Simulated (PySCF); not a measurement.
# Ra⁸²⁺ (radium, charge +82) across methods

[He] 2s2 2p2, high-spin 3P determinant. All numbers are calculated (PySCF 2.14, the non-relativistic Hamiltonian (point nucleus), in an uncontracted even-tempered set (17 s from 68 bohr⁻², ratio 2.2; 10 p from 88 bohr⁻², ratio 2.2; 5 d from 320 bohr⁻², ratio 2.4; 5 f from 490 bohr⁻², ratio 2.4; 4 g from 730 bohr⁻², ratio 2.4)).

| method | E (hartree) | mean ε 2s α (eV) | mean ε 2s β (eV) | mean ε 2p α (eV) | Σ⟨r²⟩ (bohr²) | ⟨S²⟩ |
| --- | --- | --- | --- | --- | --- | --- |
| PBEsol | -11328.02 | -24222.8 | -24150.6 | -23960.5 | 0.02045 | 2.000 |
| UHF | -11332.01486 | -24422.7 | -24284.1 | -24157.8 | 0.02044 | 2.000 |
| PBE0 | -11331.60 | -24277.0 | -24189.2 | -24014.0 | 0.02044 | 2.000 |
| LDA | -11322.93 | -24216.0 | -24143.1 | -23954.6 | 0.02045 | 2.000 |
| B3LYP | -11331.56 | -24267.7 | -24183.0 | -24005.5 | 0.02044 | 2.000 |
| r2SCAN | -11332.02 | -24251.5 | -24164.7 | -23989.0 | 0.02044 | 2.000 |
| PBE | -11331.41 | -24228.0 | -24156.9 | -23965.7 | 0.02044 | 2.000 |

A non-relativistic calculation at this Z misses sizeable relativistic shifts. Spin-orbit coupling is strong in this species (close to jj coupling), so the high-spin LS determinant is a model state, not a physical level.
